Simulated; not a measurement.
`B1CO[SiH2]1` and `F[SiH]1BCO1` differ in one atom or group.

PBE0-D4/def2-TZVP geometries, multiplicity 1.

| property | `B1CO[SiH2]1` |
| --- | --- |
| size of the dipole moment (ωB97M-V/def2-TZVPP) / D | 1.60 |
| HOMO energy (B3LYP/def2-TZVPP) / eV | -7.49 |
| HOMO–LUMO gap (ωB97M-V/def2-TZVPP) / eV | 9.53 |
| ideal-gas entropy at 298 K and 1 bar (rigid rotor, harmonic PBE0-D4/def2-TZVP) / J/(mol·K) | 293 |
| LUMO energy (PBE/def2-TZVPP) / eV | -3.29 |
| size of the dipole moment (PBE/def2-TZVPP) / D | 1.39 |

(1) What does the change do to each property? (An estimate is asked.)

Answers

(1) The program gave:
```tsv
property	`F[SiH]1BCO1`	shift
size of the dipole moment (ωB97M-V/def2-TZVPP) / D	2.39	0.79
HOMO energy (B3LYP/def2-TZVPP) / eV	-7.68	-0.19
HOMO–LUMO gap (ωB97M-V/def2-TZVPP) / eV	9.42	-0.11
ideal-gas entropy at 298 K and 1 bar (rigid rotor, harmonic PBE0-D4/def2-TZVP) / J/(mol·K)	314	21
LUMO energy (PBE/def2-TZVPP) / eV	-3.62	-0.33
size of the dipole moment (PBE/def2-TZVPP) / D	2.22	0.83
```

With PBE0 the HOMO falls by 0.19 eV and the LUMO falls by 0.33 eV, so the gap narrows by about 0.14 eV. PBE moves the HOMO by -0.11 eV and ωB97M-V by -0.20 eV. Dipoles are sizes alone; their direction can turn.

B3LYP here is the variant with VWN-RPA as its local correlation; programs differ in this.

Wall-clock times of runs on species here (9 atoms): PBE0-D4/def2-TZVPP single point (2 runs), 2.6 to 3 s each; B97M-V/def2-TZVPP single point (2 runs), 7 to 11 s each; PBE0-D4/def2-TZVP relaxation (2 runs), 25 to 26 s each; PBE0-D4/def2-TZVP vibrational analysis (2 runs), 1.7 to 2 min each. They ran on 2 threads of Arm Neoverse V1 or Intel Xeon 6975P-C. The hosts were shared with other jobs. The program was a development build.
